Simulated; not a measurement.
Results of a calculation; reference values are marked as such.
How relativity changes the ionisation of neutral radon ([Rn]) to Rn+ ([Hg] 6p5). Spin-unpolarised spherical Kohn-Sham, PBEsol, point nucleus unless stated (finite: rms radius 5.6915 fm), a radial shooting solver on a logarithmic mesh with Libxc functionals. A level marked "c x" has the speed of light scaled by that factor and shares open shells by 2j + 1; other Dirac levels either fill j = l - 1/2 first or share by 2j + 1.

[
 {"level": "non-rel.", "E(Rn) (hartree)": "-21865.7583", "E(Rn+) (hartree)": "-21865.3240", "IE (eV)": "11.816", "HOMO": "6p", "<r> HOMO (bohr)": "2.528"},
 {"level": "scalar-rel.", "E(Rn) (hartree)": "-23550.5436", "E(Rn+) (hartree)": "-23550.1106", "IE (eV)": "11.781", "HOMO": "6p", "<r> HOMO (bohr)": "2.474"},
 {"level": "scalar-rel., finite nucleus", "E(Rn) (hartree)": "-23541.3416", "E(Rn+) (hartree)": "-23540.9085", "IE (eV)": "11.784", "HOMO": "6p", "<r> HOMO (bohr)": "2.474"},
 {"level": "Dirac, 2j+1 shares", "E(Rn) (hartree)": "-23615.2460", "E(Rn+) (hartree)": "-23614.8035", "IE (eV)": "12.041", "HOMO": "6p3/2", "<r> HOMO (bohr)": "2.590"},
 {"level": "Dirac, low j first", "E(Rn) (hartree)": "-23615.2460", "E(Rn+) (hartree)": "-23614.8522", "IE (eV)": "10.716", "HOMO": "6p3/2", "<r> HOMO (bohr)": "2.590"},
 {"level": "Dirac, 2j+1 shares, finite nucleus", "E(Rn) (hartree)": "-23605.9026", "E(Rn+) (hartree)": "-23605.4600", "IE (eV)": "12.043", "HOMO": "6p3/2", "<r> HOMO (bohr)": "2.590"},
 {"level": "Dirac, c x 1.25", "E(Rn) (hartree)": "-22891.5070", "E(Rn+) (hartree)": "-22891.0698", "IE (eV)": "11.897", "HOMO": "6p3/2", "<r> HOMO (bohr)": "2.561"},
 {"level": "Dirac, c x 3", "E(Rn) (hartree)": "-22025.5525", "E(Rn+) (hartree)": "-22025.1181", "IE (eV)": "11.820", "HOMO": "6p3/2", "<r> HOMO (bohr)": "2.532"},
 {"level": "Dirac, c x 10", "E(Rn) (hartree)": "-21879.8746", "E(Rn+) (hartree)": "-21879.4403", "IE (eV)": "11.816", "HOMO": "6p3/2", "<r> HOMO (bohr)": "2.528"}
]

NIST Atomic Spectra Database: 10.749 eV (measured). The relativistic part of the total energy of Rn is -1740 hartree (Dirac, 2j+1 shares, finite nucleus), 8 % of the non-relativistic value. Spin polarisation and multiplet splitting of open shells are left out at every level.

Beside tabulated values, note that relativity, absent from the non-relativistic runs, is large for the heavy elements, and spin-unpolarised runs miss the spin-polarisation part of the exchange energy of open shells, and scalar-relativistic runs lack spin-orbit coupling.

Run times: 18 timed runs behind this took 0.11 to 0.21 s of wall time each (median 0.17 s), on one thread (processor not recorded).
